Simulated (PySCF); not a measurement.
Ge(F)2(Me)2 (C₂H₆F₂Ge), SMILES [CH3][Ge]([CH3])([F])[F]. Heavy atoms are numbered as in [CH3:1][Ge:2]([CH3:3])([F:4])[F:5]. Hydrogens are named by the atom that carries them.

The structure is a stationary point at B3LYP-D3(BJ)/def2-SVP.

Computed with PySCF with PBE/def2-TZVP.

ESP charges are fitted to the potential on shells at 1.4 to 2.0 van der Waals radii. Atomic charges (e), one atom of each kind:

| atom | Löwdin | IAO | meta-Löwdin | Mulliken | ESP fit |
|---|---|---|---|---|---|
| C1 (CH3) | -0.48 | [?] | -0.58 | -0.49 | -0.83 |
| Ge2 | 0.38 | [?] | 1.27 | 0.80 | 1.08 |
| F4 | -0.12 | [?] | -0.49 | -0.35 | -0.37 |
| H on C1 | 0.13 | [?] | 0.14 | 0.14 | 0.22 |

Problem. What belongs in the gaps? (An estimate is asked for; the answer gives what the named calculation found.)

Solution. 
- C1 (CH3), IAO: -0.72
- Ge2, IAO: 1.41
- F4, IAO: -0.51
- H on C1, IAO: 0.17
